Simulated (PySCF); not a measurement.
Finite-field polarisability of Li⁻ (lithium, charge -1)

[He] 2s2, closed-shell 1S. Computed with PySCF 2.14 in aug-cc-pVQZ with one added diffuse shell each of s, p, d, f, g type (7s6p5d4f3g, 105 functions), with no relativity, point nucleus. Frozen: 1s2. Energy changes in a uniform field (μhartree):

```csv
axis,F (au),HF,MP2,CCSD,CCSD(T)
x,0.00041,-101.306,-95.294,-69.134,-69.134
x,0.00082,-421.206,-405.134,-283.170,-283.170
```

Problem. Derive α along x at CCSD(T) from the two fields.

Solution. With ΔE = −αF²/2 − γF⁴/24, α = −(16 ΔE(F) − ΔE(2F))/(6F²) = 816.0 bohr³.

Problem. And the mean polarisability at each level?

Solution. HF 1189, MP2 1110, CCSD 816.0, CCSD(T) 816.0 bohr³.
